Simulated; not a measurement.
Species: Lv0.4+. Configuration: [He] 2s1.6 2p6 3s2 3p6 3d10 4s2 4p6 4d10 4f14 5s2 5p6 5d10 5f14 6s2 6p6 6d10 7s2 7p4 (fractional occupations, a model configuration).

All-electron calculation, Dirac Kohn-Sham, PBE, spin-unpolarised, spherical densities, point nucleus; open shells are shared between the two j in proportion to 2j + 1. Program: a radial shooting solver on a logarithmic mesh with Libxc functionals.

Energy parts (eV):
| part | energy |
|---|---|
| total | -1411282.05 |
| kinetic | 2179818.12 |
| electron-nucleus | -4065458.16 |
| Hartree | 494846.49 |
| exchange-correlation | -20488.49 |

Orbitals (lengths in bohr, moments of r in powers of bohr; r(90%) holds 90 % of the orbital's charge):
orbital	occ.	eigenvalue (eV)	r(90%)	<r^4>
1s1/2	2	-213912.6	0.0174	4.734e-08
2s1/2	1.6	-44438.07	0.0603	5.499e-06
2p1/2	2	-43062.47	0.0506	2.843e-06
2p3/2	4	-29561.81	0.0698	9.910e-06
3s1/2	2	-12028.88	0.148	0.0002015
3p1/2	2	-11431.32	0.141	0.0001627
3p3/2	4	-8130.234	0.176	0.0003993
3d3/2	4	-7330.818	0.155	0.0002369
3d5/2	6	-6798.050	0.163	0.0002943
4s1/2	2	-3514.821	0.305	0.003774
4p1/2	2	-3232.845	0.303	0.003639
4p3/2	4	-2279.133	0.367	0.007815
4d3/2	4	-1883.459	0.362	0.007262
4d5/2	6	-1737.033	0.378	0.008650
4f5/2	6	-1215.282	0.358	0.006838
4f7/2	8	-1171.450	0.365	0.007417
5s1/2	2	-957.5161	0.588	0.05312
5p1/2	2	-831.8861	0.602	0.05775
5p3/2	4	-550.9818	0.724	0.1215
5d3/2	4	-380.4826	0.771	0.1539
5d5/2	6	-342.0423	0.806	0.1842
6s1/2	2	-199.1293	1.17	0.8288
6p1/2	2	-151.9855	1.25	1.066
5f5/2	6	-137.1006	0.937	0.3344
5f7/2	8	-128.3289	0.959	0.3673
6p3/2	4	-87.2670	1.56	2.594
6d3/2	4	-34.1362	1.96	6.443
6d5/2	6	-28.3202	2.09	8.502
7s1/2	2	-25.4855	2.74	24.92
7p1/2	1.33333	-14.1239	3.31	52.47
7p3/2	2.66667	-6.8871	4.67	206.1

The highest occupied level is 7p3/2 at -6.887 eV. Summed over all electrons, <r^2> = 91.14 bohr^2, which gives a Langevin (diamagnetic) susceptibility term of -72.2 x 10^-6 cm^3/mol.

Timing: the run behind this took 0.21 s on one thread (processor not recorded).
